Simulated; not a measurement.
Consider the silylene formation by 1,1-elimination: `C[SiH2]C(F)Br` → `FCBr` + `C[SiH]`.

Gas-phase electronic energies from the program, PBE0-D4/def2-TZVP geometries. CCSD(T)/CBS is the MP2 limit (def2-TZVPP, def2-QZVPP) plus CCSD(T) − MP2 in def2-TZVPP, frozen cores. This one scheme is used for every species. Functionals use def2-TZVPP. B3LYP here is the variant with VWN-RPA as its local correlation; programs differ in this. For Br outer-core shells are correlated without core-valence functions, which leaves a few kJ/mol of doubt a bond. Scalar relativity is left out up to krypton. Each species was taken in one conformer, which may not be the lowest.

| level | ΔE (kcal/mol) |
| --- | --- |
| B3LYP | 48.2 |
| CCSD(T)/def2-TZVPP | 52.1 |
| MP2/def2-QZVPP | 57.5 |
| MP2/CBS(def2) | 58.3 |

Task: What does CCSD(T)/CBS give? (Best estimate.)

Result: the program gave: +53.9 kcal/mol. The listed levels differ from it by -5.7, -1.8, 3.6, 4.4 kcal/mol.

Largest T1 diagnostic among the species: 0.012.

In def2-TZVPP, CCSD(T) changes the Hartree–Fock value by +4.8 kcal/mol (the triples alone add +1.2 kcal/mol) and MP2 changes it by +9.2 kcal/mol. From PBE to PBE0 (25 % exact exchange), in def2-TZVPP and without D4, ΔE moves by +2.0 kcal/mol.

CCSD(T)/CBS has its own doubt, a few kJ/mol and more with outer-core shells, so smaller differences from it don't rank the levels.

Wall times of runs on species here (5 to 11 atoms): PBE0-D4/def2-TZVPP single point (3 runs), 0.85 to 6.5 s each; CCSD(T)/def2-QZVPP single point, 3.9 min. They ran on 2 threads of AMD EPYC 7R13 (where recorded). Some hosts were shared, and the program was a development build.
